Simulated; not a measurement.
Values are calculated unless marked as measured or tabulated.
Task: Neutral moscovium, [Rn] 5f14 6d10 7s2 7p3. Level of theory: non-relativistic Kohn-Sham, LDA (Slater exchange, Perdew-Wang correlation), spin-polarised, spherical densities, point nucleus (a radial shooting solver on a logarithmic mesh with Libxc functionals). Every spin shell is full or empty, so the densities are truly spherical. Functionals are evaluated on that one density, not self-consistently. Rank these orbital-free kinetic functionals by their error against the exact value of the orbitals, and give that value: Thomas-Fermi, von Weizsacker, TF + vW, TF + vW/9, TF + vW/5, Thakkar, Pearson, PG1.

Result: Exact: 43567.1 hartree. From best to worst, with 100 (|E| - |E exact|)/|E exact| (equal figures are ties): TF + vW/9 -0.63, Pearson -0.74, Thakkar -0.88, TF + vW/5 +2.16, Thomas-Fermi -4.10, PG1 +10.78, TF + vW +27.20, von Weizsacker -68.70.

Run time: the calculation behind this needed 0.71 s on one thread (processor not recorded).
